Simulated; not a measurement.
Isolated molecules relaxed with PBE0-D4/def2-TZVP; ΔE leaves out vibrations. CBS: MP2 limit from def2 TZ/QZ plus the TZ coupled-cluster correction, frozen cores. This one scheme is used for every species. For Br outer-core shells are correlated without core-valence functions, which leaves a few kJ/mol of doubt a bond. Scalar relativity is left out up to krypton. Each species was taken in one conformer, which may not be the lowest. Close contacts that the SMILES don't draw, and that count in the energies: Br···B 2.46 Å in `CBC(Cl)Br`.

Consider the formal exchange of groups at a B–C bond: `CBC(Cl)Br` + `BC` → `BCBC` + `ClCBr`.

```csv
species,CCSD(T)/CBS(def2) energy (Eh)
`CBC(Cl)Br`,-3137.00498
`BC`,-65.83255
`BCBC`,-130.49141
`ClCBr`,-3072.34323
```

(1) Work out ΔE.

Largest T1 diagnostic among the species: 0.011.

## Answers

(1) ΔE = (-130.49141) + (-3072.34323) − (-3137.00498) − (-65.83255) = 0.00289 Eh = +1.8 kcal/mol.

From PBE to PBE0 (25 % exact exchange), in def2-TZVPP and without D4, ΔE moves by −0.7 kcal/mol. The D4 term adds +1.4 kcal/mol with B3LYP and +0.8 kcal/mol with PBE0; it sums over pairs of atoms, weighted by their polarisabilities, and B3LYP, whose exchange is more repulsive, gets the larger term. In def2-TZVPP, CCSD(T) changes the Hartree–Fock value by +4.0 kcal/mol (the triples alone add +0.9 kcal/mol) and MP2 changes it by +4.7 kcal/mol.

B3LYP here is the variant with VWN-RPA as its local correlation; programs differ in this.

Wall times of runs on species here (5 to 12 atoms): PBE0-D4/def2-TZVPP single point (4 runs), 1.1 to 4.3 s each; PBE0-D4/def2-TZVP relaxation (4 runs), 7 to 87 s each; PBE0-D4/def2-TZVP vibrational analysis (3 runs), 15 s to 3.3 min each; CCSD(T)/def2-TZVPP single point (4 runs), 4.9 s to 8.6 min each. They ran on 2 to 4 threads of Arm Neoverse V1 or Arm Neoverse V2 (where recorded). Some hosts were shared, so the times are rough. The program was a development build.
